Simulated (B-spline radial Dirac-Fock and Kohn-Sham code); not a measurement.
# Scattering functions of Cm⁷⁵⁺

System: Cm⁷⁵⁺, [Ar] 3d3.

Method: relativistic Hartree-Fock (Dirac-Fock) wave functions, averaged over the configuration. Computed with a radial finite-basis atomic code. f₀ is the Fourier transform of the spherical electron density, S the Waller-Hartree incoherent function, and s = sin θ/λ.

| s (Å⁻¹) | f₀ | S |
| --- | --- | --- |
| 0 | 21.000 | 0.000 |
| 0.08 | 20.989 | 0.011 |
| 0.1 | 20.982 | 0.018 |
| 0.12 | 20.974 | 0.026 |
| 0.15 | 20.960 | 0.040 |
| 0.18 | 20.942 | 0.058 |
| 0.22 | 20.914 | 0.086 |
| 0.28 | 20.861 | 0.140 |
| 0.34 | 20.795 | 0.205 |
| 0.42 | 20.688 | 0.311 |
| 0.52 | 20.525 | 0.473 |
| 0.64 | 20.286 | 0.707 |
| 0.79 | 19.927 | 1.057 |
| 0.98 | 19.383 | 1.578 |
| 1.21 | 18.609 | 2.303 |
| 1.5 | 17.495 | 3.317 |
| 1.85 | 16.020 | 4.610 |
| 2.28 | 14.152 | 6.184 |
| 2.81 | 11.974 | 7.972 |
| 3.47 | 9.706 | 9.865 |
| 4.29 | 7.716 | 11.713 |
| 5.3 | 6.269 | 13.394 |
| 6.54 | 5.260 | 14.899 |

f₀ starts at the number of electrons, 21, and has fallen to half at s ≈ 3.24 Å⁻¹. The sum of ⟨r²⟩ over the electrons is 0.2426 bohr².
